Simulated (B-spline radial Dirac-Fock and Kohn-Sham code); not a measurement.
Th²⁺: M5-N67N67 lines in intermediate coupling

System: Th²⁺ in the configuration [Rn] 5f1 6d1, inside a Watson sphere of charge -2 and radius 3 Å (a model of the Madelung potential; inside it an electron's potential energy is raised by 9.6 eV).

These are calculated numbers from a B-spline atomic structure program; the model is Dirac-Fock energy differences between relaxed states, corrected for Breit and QED terms. The two-hole levels come from diagonalising the Coulomb interaction among the jj configurations; intensities are independent-particle Coulomb rates. Kinetic energies are from the vacuum level. Electron correlation is not included. Open outer shells are spectators and are not coupled to the holes.

```
kinetic energy (eV)  J  leading jj holes (weight)  leading LS term (weight)
             2585.0  0                N6N6 (0.91)                ¹S0 (0.73)
             2596.6  2                N6N6 (0.90)                ¹D2 (0.49)
             2601.6  4                N6N6 (0.99)                ³H4 (0.64)
             2601.9  1                N6N7 (1.00)                ³P1 (1.00)
             2603.4  6                N6N7 (0.96)                ¹I6 (0.96)
             2605.1  2                N6N7 (0.84)                ³P2 (0.57)
             2606.2  0                N7N7 (0.91)                ³P0 (0.73)
             2609.7  3                N6N7 (1.00)                ³F3 (1.00)
             2610.1  4                N6N7 (0.99)                ³F4 (0.35)
             2611.8  5                N6N7 (1.00)                ³H5 (1.00)
             2614.2  2                N7N7 (0.93)                ¹D2 (0.51)
             2619.0  4                N7N7 (1.00)                ³F4 (0.60)
             2620.5  6                N7N7 (0.96)                ³H6 (0.96)
```

The intensity is shared as follows: 2603.4 eV 43.6 %, 2620.5 eV 21.0 %, 2611.8 eV 9.2 %, 2619.0 eV 9.2 %, 2610.1 eV 6.6 %, 2614.2 eV 3.7 %, 2609.7 eV 2.7 %, 2605.1 eV 1.2 %, 2596.6 eV 1.0 %, 2601.6 eV 0.6 %, 2606.2 eV 0.4 %, 2601.9 eV 0.3 %, 2585.0 eV 0.3 %.

The strongest line, by its leading LS label ¹I6, lies at 2603.4 eV. The mean weight of the leading component is 0.95 in jj and 0.73 in LS coupling, so jj labels describe these levels better.
